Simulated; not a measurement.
Breaking the Ge1–H2 bond in GeH2 (SMILES [GeH2]) (multiplicity 1 held, fragments rigid). Energies count from the point at 1.599 Å.
Geometry at that point (charge 0, multiplicity 1):
```xyz
3

Ge     0.00662    -0.00051     0.06581
H     -0.12324    -1.12903    -1.06003
H     -0.08864     1.14542    -1.04582
```

```csv
level,energy at R = 5.118 Å (kcal/mol),minus FCI/cc-pVDZ,cost
U-HF/cc-pVDZ,51.81,-17.29,-
R-MP2/cc-pVDZ,97.73,28.64,-
U-MP2/cc-pVDZ,63.41,-5.68,-
R-CCSD/cc-pVDZ,75.58,6.48,-
U-CCSD/cc-pVDZ,68.46,-0.63,-
R-CCSD(T)/cc-pVDZ,58.53,-10.56,-
U-CCSD(T)/cc-pVDZ,68.87,-0.23,-
R-CCSDT/cc-pVDZ,69.21,0.11,-
R-CCSDT(Q)/cc-pVDZ,68.95,-0.15,-
"CASSCF(2,2)/cc-pVDZ",62.85,-6.24,-
"SC-NEVPT2 on CASSCF(2,2)/cc-pVDZ",65.86,-3.23,×1
"FIC-NEVPT4(SD) on CASSCF(2,2)/cc-pVDZ",67.83,-1.27,×1
"FIC-MRCISD+Q on CASSCF(2,2)/cc-pVDZ",68.99,-0.10,×1
FCI/cc-pVDZ,69.09,0.00,-
```

 Full CI is exact for the correlated electrons in its own basis alone.

The rows run from 51.81 (U-HF/cc-pVDZ) to 97.73 kcal/mol (R-MP2/cc-pVDZ). In cc-pVDZ the value moves R-MP2 97.73, R-CCSD 75.58, R-CCSD(T) 58.53, a shift of -39.20 from R-MP2 to R-CCSD(T). At this stretched bond R-CCSD ends 6.48 kcal/mol above full CI and R-CCSD(T) falls 10.56 below it, which is a failure of these methods on a closed-shell reference and not the bond's true energy.

R- and RO- levels are restricted; in cc, def2 and unpolarised 6-31G sets they are followed outwards from rest. U- levels take the lowest unrestricted solution at each point, which mixes spins at long bonds. Active spaces are followed from a long bond inwards. Full CI gives the lowest state of the spin. Levels need not reach the same state.

Frozen-core correlation. Filled d and f shells under p-block atoms count as core.

Doubts at one or more of the structures used: a spin-contaminated determinant (U-HF/cc-pVDZ, U-MP2/cc-pVDZ, U-CCSD/cc-pVDZ, U-CCSD(T)/cc-pVDZ); a restricted determinant that unrestricted orbitals would lower (R-MP2/cc-pVDZ, R-CCSD/cc-pVDZ, R-CCSD(T)/cc-pVDZ, R-CCSDT/cc-pVDZ, R-CCSDT(Q)/cc-pVDZ); other coupled-cluster roots lie near (R-CCSD/cc-pVDZ, R-CCSD(T)/cc-pVDZ, R-CCSDT/cc-pVDZ, R-CCSDT(Q)/cc-pVDZ); T1 above 0.05 (R-CCSD/cc-pVDZ, U-CCSD/cc-pVDZ, R-CCSD(T)/cc-pVDZ, U-CCSD(T)/cc-pVDZ, R-CCSDT/cc-pVDZ, R-CCSDT(Q)/cc-pVDZ).

Programs: an electronic-structure code with Gaussian orbitals.

Costs are rough ratios of core time to FIC-NEVPT4(SD) on CASSCF(2,2)/cc-pVDZ (about 0.9 s over the structures, on one shared machine); a dash marks a level with no comparable run of its own.
